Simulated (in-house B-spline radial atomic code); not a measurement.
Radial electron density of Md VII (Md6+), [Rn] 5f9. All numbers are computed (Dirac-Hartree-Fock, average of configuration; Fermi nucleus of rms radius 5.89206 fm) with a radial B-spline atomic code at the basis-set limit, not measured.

Columns: r (bohr), 4πr²n(r) (electrons per bohr), bar.

```
0.000198    4.449 #
0.000246    6.133 #
0.000305    8.338 ##
0.000379    11.26 ##
 0.00047    15.03 ###
0.000584    19.94 ####
0.000724    26.16 ######
0.000899    34.08 ########
 0.00112    44.12 ##########
 0.00139    56.16 ############
 0.00172    70.28 ###############
 0.00213    86.55 ###################
 0.00265    104.9 #######################
 0.00329    123.6 ###########################
 0.00408    141.3 ###############################
 0.00507    155.8 ##################################
 0.00629    164.6 ####################################
 0.00781    166.1 #####################################
 0.00969    160.3 ###################################
   0.012    150.8 #################################
  0.0149    143.8 ################################
  0.0185      147 ################################
   0.023    163.6 ####################################
  0.0286    186.6 #########################################
  0.0354    199.9 ############################################
   0.044    191.9 ##########################################
  0.0546    170.9 ######################################
  0.0678      164 ####################################
  0.0841    183.2 ########################################
   0.104    198.8 ############################################
    0.13    174.5 ######################################
   0.161    136.1 ##############################
     0.2    133.7 #############################
   0.248    149.7 #################################
   0.308    126.6 ############################
   0.382     78.2 #################
   0.474    54.94 ############
   0.589    52.55 ############
   0.731    43.63 ##########
   0.907    29.83 #######
    1.13    19.47 ####
     1.4    11.72 ###
    1.73    5.388 #
    2.15    1.577 
    2.67   0.2672 
    3.32  0.02251 
    4.12 0.0008318 
    5.11 1.093e-05
```

On this grid the curve has 4 maxima, near 0.00781, 0.0354, 0.104, 0.248 bohr.

The 5f7/2 radial function P(r) = rR(r), positive near the nucleus, with its small component Q(r) (sign convention: Q ≈ (P' + κP/r)/2c):

```
r (bohr)         P           Q
  0.0185  0.002118  -0.0001841
  0.0286  0.009319  -0.0007887
   0.044   0.03599   -0.002941
  0.0678    0.1183   -0.009259
   0.104    0.3025    -0.02257
   0.161    0.5492    -0.03948
   0.248    0.5329    -0.04135
   0.382  -0.08726    -0.01605
   0.589   -0.9247     0.01421
   0.907    -1.089     0.01994
     1.4   -0.6155    0.009738
    2.15   -0.1757    0.002353
    3.32   -0.0181    0.000215
```

A run of the calculation behind this took 1.8 s on one thread (processor not recorded).
